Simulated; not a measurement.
Ga (SMILES [Ga-]), charge -1, triplet (a gas-phase anion, which may not be bound at this level); WB97X/aug-cc-pVDZ.

This input is right and runs as meant.

The program was given this input:
Input:
```yaml
crystal:
  periodic: [false, false, false]
  atoms:
    - {symbol: Ga, position_ang: [0.00000000, 0.00000000, 0.00000000]}
basis:
  gaussian:
    orbitals: aug-cc-pVDZ
hamiltonian:
  xc: {name: wB97X}
total_charge: -1
magnetization: {spin_polarized: true, initial_magnetization: 2}
```

It converges to -1924.82133 Eh.

Edit:
```diff
 magnetization: {spin_polarized: true, initial_magnetization: 2}
+accuracy: tight
```

Task: What does the program do after this edit?

Result: accuracy has a value that isn't offered. The program stops before any SCF cycle: `Error: YAML parse error: error: line 12 column 1: unknown variant 'tight', expected one of low, medium, high`.

Edit:
```diff
 total_charge: -1
-magnetization: {spin_polarized: true, initial_magnetization: 2}
+magnetization: {spin_polarized: true, initial_magnetization: 4}
```

Task: Predict the outcome of the edited job.

Result: 4 unpaired electrons were typed, a quintet in place of the triplet, which the even electron count also allows. The run ends without an error, but with the wrong result: -1924.65720 Eh against -1924.82133 Eh for the correct input (103.0 kcal/mol). Signs: <S^2> 6.00 in place of 2.00.

Edit:
Input:
```diff
   atoms:
-    - {symbol: Ga, position_ang: [0.00000000, 0.00000000, 0.00000000]}
+    - {symbol: Ga, position: [0.00000000, 0.00000000, 0.00000000]}
 basis:
```

Task: Predict the outcome of the edited job.

Result: position was typed without its unit. The program stops before any SCF cycle: `Error: invalid value for 'crystal.atoms': an atom of a molecule in open space has symbol and position_ang alone`.
